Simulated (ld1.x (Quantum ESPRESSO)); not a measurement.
Logarithmic derivatives: gadolinium, ultrasoft

ld1.x (Quantum ESPRESSO) 7.5 input, shortened:

```
&input
   title='Gd', zed=64., rel=2, dft='PBE', iswitch=3,
   config='[Xe] 4f7 5d1 6s0 6p0', rel_dist='average'
 /
 &inputp
   pseudotype=3, tm=.true., lloc=-1, rcloc=0.75,
   nlcc=.false.,
   which_augfun='PSQ', rmatch_augfun=0.80
 /
8
5S  1  0   2.00   0.00  1.90  2.15  0.0
6S  2  0   0.00   0.00  1.90  2.15  0.0
5P  2  1   6.00   0.00  2.00  2.35  0.0
6P  3  1   0.00   0.00  2.00  2.35  0.0
5D  3  2   1.00   0.00  2.20  2.70  0.0
5D  3  2   0.00  -0.55  2.20  2.70  0.0
4F  4  3   7.00   0.00  0.75  0.85  0.0
4F  4  3   0.00   2.00  0.75  0.85  0.0
 &test
   configts(1)='4f7 5s2 5p6 5d1 6s0 6p0'
 /
```

Open shells are filled in proportion to 2j + 1 (rel_dist='average').

The phase is arctan(r·u′/u) with u = r·R(r), unwrapped; energies in Ry, scanned from -7 to 5 Ry. A pole is an energy at which the radial function vanishes at the test radius. The pseudo phase is shifted by a multiple of π to meet the all-electron one at the reference energy, and phase errors are pseudo minus all-electron; the curves can meet again beyond the range given. Levels narrower than the energy grid can be missing from the lists of poles.

```json
{"channel": "s", "radius (bohr)": "2.96", "reference energy (Ry)": "-1.10", "poles, all-electron": "-4.62, 1.34", "poles, pseudo": "-4.62, 1.39", "unbroken range about the reference energy with phases within 0.05 rad": "below 3.9", "phase error 1 Ry above the reference energy (rad)": "+0.002"}
{"channel": "p1/2", "radius (bohr)": "2.96", "reference energy (Ry)": "-0.82", "poles, all-electron": "-3.13, 2.39", "poles, pseudo": "-3.13, 3.46", "unbroken range about the reference energy with phases within 0.05 rad": "below -0.2", "phase error 1 Ry above the reference energy (rad)": "+0.072"}
{"channel": "p3/2", "radius (bohr)": "2.96", "reference energy (Ry)": "-0.78", "poles, all-electron": "-2.77, 2.77", "poles, pseudo": "-2.77, 3.62", "unbroken range about the reference energy with phases within 0.05 rad": "below 0.0", "phase error 1 Ry above the reference energy (rad)": "+0.068"}
{"channel": "d3/2", "radius (bohr)": "2.96", "reference energy (Ry)": "-1.13", "poles, all-electron": "-0.52, 4.88", "poles, pseudo": "-0.52, 4.69", "unbroken range about the reference energy with phases within 0.05 rad": "the whole range", "phase error 1 Ry above the reference energy (rad)": "+0.000"}
{"channel": "d5/2", "radius (bohr)": "2.96", "reference energy (Ry)": "-1.10", "poles, all-electron": "-0.46, 4.98", "poles, pseudo": "-0.46, 0.01, 4.55", "unbroken range about the reference energy with phases within 0.05 rad": "below 0.0", "phase error 1 Ry above the reference energy (rad)": "-0.000"}
{"channel": "f5/2", "radius (bohr)": "2.96", "reference energy (Ry)": "-1.68", "poles, all-electron": "-1.66, 2.28", "poles, pseudo": "-1.66, 2.28", "unbroken range about the reference energy with phases within 0.05 rad": "the whole range", "phase error 1 Ry above the reference energy (rad)": "+0.000"}
{"channel": "f7/2", "radius (bohr)": "2.96", "reference energy (Ry)": "-1.62", "poles, all-electron": "-1.60, 2.30", "poles, pseudo": "-1.60, 2.30", "unbroken range about the reference energy with phases within 0.05 rad": "the whole range", "phase error 1 Ry above the reference energy (rad)": "+0.000"}
```

A Bessel basis up to 400 Ry misses an occupied level by 0.05 Ry, so cutoffs and ghosts were not judged. Its overlap operator is not positive definite in a basis up to 400 Ry (lowest eigenvalue s -0.05, p1/2 -0.67, p3/2 -0.49, d3/2 -0.27), so the file is unfit for use: the generalised eigenproblem breaks down once the basis is large enough, and its test numbers describe a broken file.

Phases in the s channel:

```
E (Ry)  all-electron  pseudo
 -7.00         1.419   1.419
 -6.48         1.409   1.410
 -5.96         1.397   1.397
 -5.44         1.378   1.378
 -4.92         1.316   1.316
 -4.40        -1.722  -1.722
 -3.88        -1.776  -1.776
 -3.36        -1.813  -1.813
 -2.84        -1.862  -1.861
 -2.32        -1.940  -1.939
 -1.80        -2.096  -2.096
 -1.28        -2.554  -2.554
 -0.76        -3.773  -3.772
 -0.24        -4.369  -4.367
  0.28        -4.560  -4.557
  0.80        -4.652  -4.649
  1.32        -4.710  -4.706
  1.84        -4.756  -4.750
  2.36        -4.799  -4.790
  2.88        -4.846  -4.833
  3.40        -4.910  -4.886
  3.92        -5.019  -4.968
  4.44        -5.278  -5.132
  4.96        -6.251  -5.646
```

The run behind this took 6 s on one thread (processor not recorded).
